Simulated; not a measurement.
Results of a calculation; reference values are marked as such.
Excited configurations of Pu3+: one electron is placed in a higher orbital outside [Rn] 5f4. The ground configuration is [Rn] 5f5. Level of theory: Dirac Kohn-Sham, PBEsol, spin-unpolarised, spherical densities, finite nucleus; open shells are shared between the two j in proportion to 2j + 1; Fermi nuclear charge, rms radius 5.8948 fm (a radial shooting solver on a logarithmic mesh with Libxc functionals). Excitation = E - E(ground); binding = E(ion) - E, where the ion is the core of charge +4; n* = 4/sqrt(2 binding) in atomic units, and the quantum defect is n - n*.

\begin{tabular}{lrrrr}
outer orbital & excitation (eV) & binding (eV) & n* & quantum defect \\ \hline
6d & 6.626 & 28.761 & 2.751 & 3.249 \\
6f & 21.891 & 13.496 & 4.016 & 1.984 \\
7s & 7.595 & 27.792 & 2.799 & 4.201 \\
7p & 14.043 & 21.344 & 3.194 & 3.806 \\
7d & 20.866 & 14.522 & 3.872 & 3.128 \\
7f & 26.487 & 8.900 & 4.946 & 2.054 \\
\end{tabular}

The Delta-SCF ionisation energy is 35.387 eV (NIST Atomic Spectra Database: 35.0 eV, semi-empirical). Self-interaction in the functional shifts the binding energies and quantum defects, so they are the method's values and not measured ones. Spin polarisation and multiplet splitting are left out, so open shells lie too high by an amount that depends on their filling. Sharing an open shell by 2j + 1 raises it above the true ground level by a part of the spin-orbit splitting, which enters the differences from NIST.

Beside tabulated values, note that spin-unpolarised runs miss the spin-polarisation part of the exchange energy of open shells.

Time and hardware: 8 timed runs behind this needed 0.19 to 0.23 s of wall time each (median 0.22 s), on one thread (processor not recorded).
